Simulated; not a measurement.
Someone proposes this structure and relaxes it. Mg2F4, start arrangement: three ligands on one centre, atom Mg1.

```xyz
6

Mg    -0.2871     0.0000    -0.7664
Mg    -0.2871     0.0000     2.0536
F      1.5735     0.0000    -1.4436
F     -1.2174     1.6113    -1.4436
F     -1.2174    -1.6113    -1.4436
F      1.4355     0.0000     3.0436
```
Charge 0, spin multiplicity 1.

**Question.** What does the optimisation end at, by B3LYP (VWN5)-D3(BJ)/def2-TZVP, restricted?

**Answer.** After 16 energy evaluations the energy has fallen by 747.7 kJ/mol and the atoms rearrange to a network that is three-dimensional, 7 bonds (1 F with 1 neighbour, 3 F with 2 neighbours, 1 Mg with 3 neighbours, 1 Mg with 4 neighbours). Against the start: No longer counted as bonds: Mg1–Mg2 (2.82 → 2.48 Å). Newly counted as bonds: Mg2–F3 (3.96 → 2.05 Å), Mg2–F4 (3.96 → 2.05 Å), Mg2–F5 (3.96 → 2.05 Å). The end point (C3v): minimum.

Final geometry:
```xyz
6

Mg    -0.3533     0.0000    -1.6223
Mg     0.1734     0.0000     0.7968
F      1.3407     0.0000    -0.8839
F     -0.8547     1.2972    -0.4052
F     -0.8547    -1.2972    -0.4052
F      0.5486     0.0000     2.5197
```

Another start of this set ends 66.2 kJ/mol lower at this level (planar, 6 bonds (2 F with 1 neighbour, 2 F with 2 neighbours, 2 Mg with 3 neighbours); D2h). Bonds are judged by distance (1.2 times the sum of covalent radii, 1.32 for bridging hydrogen, 1.5 where pieces are held stiffly; atoms across a flat four-ring of two O, N, S or halogen bridges, and doubly bridged s-block atoms, are not joined).
